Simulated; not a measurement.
Born–Oppenheimer molecular dynamics of CH$_{8}$BF$_{2}$NO (14 atoms, charge 0, multiplicity 1). It starts from a rough guess of a transition structure, not a stationary point.

Computed with UKS PBE0/STO-3G.

* ensemble: NVE (velocity Verlet)
* time step: 0.5 fs
* steps asked: 150
* starting velocities drawn for: 1000 K
* seed: 174016

Frames 0.5 fs apart, positions in Å, forces in eV/Å.

Velocities at 65 fs (Å/ps):

```
B 0.36 -13.11 -12.62
C -9.02 0.30 -9.36
F 2.25 0.88 -1.12
F 3.23 -0.07 -3.37
H 33.47 1.70 -37.99
N 3.40 -1.85 15.14
H 63.69 -4.79 9.51
O -4.49 13.63 4.17
H -38.10 25.58 -10.39
H -0.60 -32.41 13.88
H -9.44 4.22 -11.03
H -20.81 7.52 11.82
H 8.91 -38.88 46.51
H -12.79 -31.85 32.75
```

```xyz
14
Properties=species:S:1:pos:R:3:forces:R:3 time_fs=65 energy_less_start_eV=-0.007 T=1014
B -0.526 -0.179 -1.111 -3.30 -0.41 0.61
C 0.399 -1.467 -0.917 -2.34 -2.77 0.12
F -1.799 -0.259 -1.604 0.08 -1.24 -0.15
F -0.075 1.020 -1.373 2.61 2.43 -1.23
H -0.116 0.789 0.868 6.48 3.73 2.78
N -0.895 0.292 0.682 -5.84 -3.59 -2.37
H 1.808 1.288 0.896 2.63 -0.39 -3.34
O 1.264 1.466 1.662 -3.09 5.92 2.79
H -0.001 -2.408 -1.508 1.39 2.40 1.00
H 1.414 -1.220 -1.134 1.32 -0.32 -0.53
H 0.347 -1.799 0.148 0.32 0.21 -0.73
H -1.696 0.929 0.789 -0.68 0.19 0.01
H -1.023 -0.511 1.298 0.02 -0.56 0.92
H 1.206 2.646 1.585 0.40 -5.60 0.13
14
Properties=species:S:1:pos:R:3:forces:R:3 time_fs=65.5 energy_less_start_eV=-0.400 T=1259
B -0.527 -0.186 -1.117 -3.13 0.10 0.68
C 0.395 -1.468 -0.922 -2.22 -2.70 0.19
F -1.798 -0.259 -1.604 -0.02 -1.27 -0.21
F -0.073 1.020 -1.375 2.47 2.13 -1.13
H -0.092 0.794 0.852 5.20 3.01 2.50
N -0.894 0.291 0.690 -5.30 -3.56 -1.47
H 1.843 1.286 0.897 1.65 0.04 -1.86
O 1.262 1.473 1.664 -2.14 4.87 1.46
H -0.018 -2.392 -1.512 1.41 2.15 0.92
H 1.416 -1.237 -1.128 1.28 -0.28 -0.61
H 0.343 -1.797 0.141 0.24 0.16 -0.66
H -1.707 0.933 0.795 -0.12 -0.17 0.04
H -1.019 -0.531 1.322 0.20 0.51 0.20
H 1.201 2.623 1.602 0.46 -4.98 -0.04
14
Properties=species:S:1:pos:R:3:forces:R:3 time_fs=66 energy_less_start_eV=-0.813 T=1516
B -0.527 -0.192 -1.123 -2.92 0.64 0.79
C 0.389 -1.468 -0.927 -1.82 -2.44 0.24
F -1.796 -0.258 -1.605 -0.15 -1.30 -0.28
F -0.071 1.020 -1.377 2.33 1.83 -1.04
H -0.055 0.806 0.842 3.11 1.81 2.18
N -0.894 0.289 0.697 -3.80 -2.91 -0.69
H 1.881 1.283 0.893 0.47 0.49 -0.29
O 1.259 1.481 1.667 -0.94 3.27 0.03
H -0.032 -2.371 -1.514 1.34 1.72 0.74
H 1.420 -1.254 -1.123 1.06 -0.27 -0.66
H 0.340 -1.794 0.133 0.16 0.08 -0.52
H -1.719 0.936 0.801 0.38 -0.47 0.08
H -1.014 -0.550 1.347 0.30 1.37 -0.39
H 1.196 2.588 1.618 0.48 -3.83 -0.22
14
Properties=species:S:1:pos:R:3:forces:R:3 time_fs=66.5 energy_less_start_eV=-1.049 T=1664
B -0.529 -0.199 -1.129 -2.66 1.19 0.94
C 0.384 -1.469 -0.931 -1.19 -1.97 0.32
F -1.795 -0.258 -1.605 -0.30 -1.33 -0.36
F -0.069 1.021 -1.379 2.18 1.51 -0.94
H -0.010 0.823 0.838 0.95 0.62 1.93
N -0.894 0.287 0.704 -2.06 -2.10 -0.15
H 1.921 1.281 0.889 -0.65 0.90 1.06
O 1.256 1.489 1.669 0.26 0.98 -1.20
H -0.043 -2.346 -1.514 1.18 1.13 0.45
H 1.427 -1.272 -1.120 0.69 -0.26 -0.66
H 0.336 -1.791 0.124 0.07 -0.01 -0.32
H -1.730 0.939 0.807 0.76 -0.71 0.14
H -1.008 -0.566 1.371 0.34 2.00 -0.82
H 1.192 2.545 1.634 0.43 -1.95 -0.38
14
Properties=species:S:1:pos:R:3:forces:R:3 time_fs=67 energy_less_start_eV=-0.999 T=1632
B -0.531 -0.205 -1.135 -2.36 1.74 1.10
C 0.378 -1.471 -0.936 -0.37 -1.33 0.44
F -1.794 -0.258 -1.606 -0.47 -1.35 -0.44
F -0.066 1.022 -1.381 2.02 1.19 -0.86
H 0.036 0.842 0.838 -0.84 -0.31 1.78
N -0.895 0.284 0.711 -0.53 -1.39 0.15
H 1.960 1.282 0.887 -1.60 1.20 2.07
O 1.253 1.498 1.671 1.37 -2.18 -2.14
H -0.051 -2.319 -1.513 0.91 0.38 0.05
H 1.435 -1.290 -1.118 0.22 -0.26 -0.65
H 0.333 -1.788 0.114 -0.02 -0.11 -0.09
H -1.738 0.940 0.813 1.03 -0.87 0.19
H -1.001 -0.577 1.393 0.32 2.39 -1.10
H 1.190 2.496 1.649 0.30 0.89 -0.52
14
Properties=species:S:1:pos:R:3:forces:R:3 time_fs=67.5 energy_less_start_eV=-0.657 T=1416
B -0.534 -0.210 -1.140 -2.01 2.27 1.28
C 0.372 -1.473 -0.940 0.56 -0.55 0.64
F -1.793 -0.259 -1.607 -0.65 -1.36 -0.53
F -0.063 1.023 -1.383 1.86 0.88 -0.78
H 0.081 0.859 0.842 -2.15 -0.96 1.68
N -0.896 0.281 0.718 0.66 -0.84 0.26
H 1.995 1.285 0.890 -2.31 1.40 2.74
O 1.250 1.506 1.673 2.35 -6.11 -2.81
H -0.057 -2.290 -1.512 0.55 -0.50 -0.44
H 1.444 -1.310 -1.118 -0.27 -0.23 -0.63
H 0.330 -1.786 0.104 -0.10 -0.22 0.16
H -1.745 0.938 0.820 1.18 -0.95 0.25
H -0.994 -0.582 1.412 0.27 2.58 -1.25
H 1.188 2.450 1.663 0.07 4.61 -0.58
14
Properties=species:S:1:pos:R:3:forces:R:3 time_fs=68 energy_less_start_eV=-0.153 T=1102
B -0.537 -0.216 -1.145 -1.64 2.77 1.45
C 0.366 -1.475 -0.944 1.49 0.26 0.89
F -1.792 -0.259 -1.608 -0.85 -1.37 -0.61
F -0.060 1.024 -1.386 1.70 0.58 -0.70
H 0.120 0.875 0.851 -3.04 -1.37 1.59
N -0.896 0.278 0.725 1.56 -0.41 0.25
H 2.024 1.292 0.900 -2.78 1.49 3.10
O 1.248 1.514 1.675 3.13 -10.03 -3.26
H -0.061 -2.263 -1.512 0.12 -1.43 -1.00
H 1.453 -1.329 -1.119 -0.72 -0.19 -0.60
H 0.326 -1.784 0.094 -0.17 -0.33 0.40
H -1.748 0.935 0.828 1.22 -0.96 0.30
H -0.986 -0.581 1.428 0.19 2.57 -1.29
H 1.186 2.415 1.675 -0.20 8.42 -0.53
14
Properties=species:S:1:pos:R:3:forces:R:3 time_fs=68.5 energy_less_start_eV=0.232 T=865
B -0.540 -0.221 -1.150 -1.23 3.22 1.61
C 0.361 -1.476 -0.949 2.32 0.98 1.16
F -1.792 -0.260 -1.609 -1.05 -1.38 -0.69
F -0.057 1.025 -1.388 1.53 0.28 -0.63
H 0.153 0.887 0.863 -3.62 -1.60 1.48
N -0.897 0.275 0.732 2.25 -0.05 0.13
H 2.046 1.302 0.917 -3.02 1.49 3.18
O 1.246 1.520 1.676 3.60 -12.25 -3.48
H -0.065 -2.239 -1.514 -0.30 -2.28 -1.52
H 1.460 -1.349 -1.122 -1.09 -0.12 -0.56
H 0.322 -1.782 0.085 -0.24 -0.42 0.61
H -1.749 0.929 0.836 1.16 -0.89 0.33
H -0.978 -0.573 1.442 0.09 2.39 -1.20
H 1.184 2.400 1.686 -0.40 10.63 -0.41
14
Properties=species:S:1:pos:R:3:forces:R:3 time_fs=69 energy_less_start_eV=0.253 T=849
B -0.544 -0.224 -1.155 -0.81 3.63 1.75
C 0.356 -1.478 -0.952 2.93 1.46 1.34
F -1.791 -0.261 -1.609 -1.26 -1.37 -0.76
F -0.053 1.026 -1.391 1.36 0.01 -0.57
H 0.176 0.895 0.879 -3.97 -1.72 1.33
N -0.897 0.272 0.739 2.80 0.30 -0.07
H 2.062 1.316 0.942 -3.00 1.41 2.99
O 1.245 1.524 1.677 3.60 -11.43 -3.39
H -0.070 -2.220 -1.520 -0.63 -2.90 -1.89
H 1.464 -1.370 -1.126 -1.36 -0.03 -0.53
H 0.318 -1.782 0.078 -0.29 -0.51 0.75
H -1.746 0.921 0.845 1.01 -0.76 0.36
H -0.969 -0.560 1.452 0.00 2.03 -1.00
H 1.180 2.410 1.696 -0.39 9.87 -0.30
14
Properties=species:S:1:pos:R:3:forces:R:3 time_fs=69.5 energy_less_start_eV=-0.042 T=1029
B -0.548 -0.228 -1.159 -0.37 3.97 1.85
C 0.351 -1.480 -0.956 3.20 1.55 1.35
F -1.790 -0.262 -1.611 -1.46 -1.36 -0.82
F -0.050 1.027 -1.393 1.19 -0.24 -0.51
H 0.190 0.899 0.898 -4.15 -1.76 1.13
N -0.896 0.269 0.746 3.27 0.68 -0.36
H 2.070 1.333 0.974 -2.69 1.25 2.54
O 1.244 1.526 1.677 3.12 -8.05 -2.90
H -0.077 -2.209 -1.531 -0.78 -3.14 -2.00
H 1.464 -1.390 -1.132 -1.49 0.08 -0.50
H 0.313 -1.783 0.072 -0.33 -0.57 0.81
H -1.742 0.911 0.855 0.79 -0.55 0.38
H -0.961 -0.542 1.460 -0.09 1.51 -0.67
H 1.176 2.444 1.706 -0.20 6.64 -0.29
14
Properties=species:S:1:pos:R:3:forces:R:3 time_fs=70 energy_less_start_eV=-0.402 T=1253
B -0.552 -0.230 -1.163 0.07 4.24 1.92
C 0.348 -1.481 -0.959 3.10 1.22 1.13
F -1.790 -0.263 -1.612 -1.65 -1.33 -0.86
F -0.046 1.028 -1.396 1.02 -0.47 -0.45
H 0.194 0.899 0.919 -4.19 -1.75 0.90
N -0.895 0.266 0.753 3.67 1.10 -0.74
H 2.071 1.354 1.012 -2.06 1.00 1.83
O 1.244 1.527 1.676 2.24 -3.87 -2.05
H -0.085 -2.205 -1.546 -0.71 -2.96 -1.78
H 1.462 -1.411 -1.138 -1.49 0.20 -0.48
H 0.307 -1.785 0.069 -0.36 -0.61 0.78
H -1.735 0.900 0.866 0.50 -0.29 0.39
H -0.952 -0.521 1.466 -0.18 0.83 -0.21
H 1.172 2.494 1.714 0.04 2.70 -0.36
14
Properties=species:S:1:pos:R:3:forces:R:3 time_fs=70.5 energy_less_start_eV=-0.633 T=1401
B -0.556 -0.231 -1.166 0.49 4.43 1.95
C 0.345 -1.482 -0.963 2.66 0.54 0.74
F -1.790 -0.264 -1.613 -1.83 -1.30 -0.89
F -0.042 1.030 -1.399 0.86 -0.68 -0.40
H 0.189 0.894 0.943 -4.11 -1.69 0.63
N -0.894 0.263 0.760 4.00 1.55 -1.18
H 2.068 1.376 1.054 -1.06 0.69 0.88
O 1.244 1.527 1.676 1.00 -0.21 -0.93
H -0.095 -2.208 -1.565 -0.45 -2.44 -1.30
H 1.455 -1.431 -1.146 -1.36 0.32 -0.45
H 0.300 -1.789 0.067 -0.36 -0.62 0.67
H -1.727 0.888 0.878 0.17 0.01 0.38
H -0.944 -0.498 1.472 -0.25 0.04 0.35
H 1.167 2.550 1.722 0.24 -0.65 -0.44
```

Of the whole run (75 fs, mean temperature of the second half 1285 K): The conserved energy stayed within 1.8 meV per atom of its start (net change 0.11 meV per atom), so there is no drift, though single steps change it by up to 21 meV in the whole system, a sign of fast motions only just resolved. A run of 0.075 ps of so small a system gives no equilibrium averages. The orbitals were unrestricted but ended closed-shell. Limits of this set-up: minimal basis.

Run time: 11 min on 1 thread of Arm Neoverse V1, on a shared host, peak memory 0.15 GiB.
